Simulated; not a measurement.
Lr+, configuration [Rn] 5f13 7s2 7p1 (not the ground configuration). All-electron calculation, scalar-relativistic Kohn-Sham, PBE, spin-polarised, spherical densities, point nucleus; open shells are filled with parallel spins first (spin-orbit coupling, left out, can overturn this in heavy ions). Program: a radial shooting solver on a logarithmic mesh with Libxc functionals.

Normalised radial functions P(r) = r R(r), r in bohr:

| r | 7p down |
|---|---|
| 0.001521 | 0.0023 |
| 0.001785 | 0.0029 |
| 0.002095 | 0.0037 |
| 0.002458 | 0.0047 |
| 0.002885 | 0.0060 |
| 0.003413 | 0.0077 |
| 0.004005 | 0.0097 |
| 0.0047 | 0.0122 |
| 0.005515 | 0.0153 |
| 0.006524 | 0.0192 |
| 0.007656 | 0.0236 |
| 0.008984 | 0.0288 |
| 0.01054 | 0.0347 |
| 0.01237 | 0.0410 |
| 0.01464 | 0.0479 |
| 0.01718 | 0.0540 |
| 0.02016 | 0.0589 |
| 0.02365 | 0.0614 |
| 0.02798 | 0.0600 |
| 0.03283 | 0.0532 |
| 0.03853 | 0.0398 |
| 0.04522 | 0.0195 |
| 0.05306 | -0.0069 |
| 0.06277 | -0.0379 |
| 0.07366 | -0.0648 |
| 0.08644 | -0.0815 |
| 0.1014 | -0.0804 |
| 0.12 | -0.0547 |
| 0.1408 | -0.0084 |
| 0.1653 | 0.0483 |
| 0.1939 | 0.0968 |
| 0.2276 | 0.1154 |
| 0.2692 | 0.0869 |
| 0.3159 | 0.0163 |
| 0.3707 | -0.0737 |
| 0.4351 | -0.1457 |
| 0.5146 | -0.1631 |
| 0.6039 | -0.1073 |
| 0.7087 | 0.0051 |
| 0.8317 | 0.1356 |
| 0.976 | 0.2378 |
| 1.155 | 0.2750 |
| 1.355 | 0.2274 |
| 1.59 | 0.1056 |
| 1.866 | -0.0658 |
| 2.207 | -0.2611 |
| 2.59 | -0.4248 |
| 3.04 | -0.5362 |
| 3.567 | -0.5762 |
| 4.186 | -0.5425 |
| 4.952 | -0.4448 |
| 5.811 | -0.3217 |
| 6.819 | -0.2019 |
| 8.002 | -0.1089 |
| 9.466 | -0.0478 |
| 11.11 | -0.0181 |
| 13.04 | -0.0056 |

7p down (empty): eigenvalue -7.063 eV, 5 radial nodes at r = 0.0510, 0.144, 0.325, 0.704, 1.76 bohr, <r> = 4.07 bohr, 90 % of the charge inside 5.88 bohr.

Time and hardware: the calculation behind this needed 0.61 s of wall time on one thread (processor not recorded).
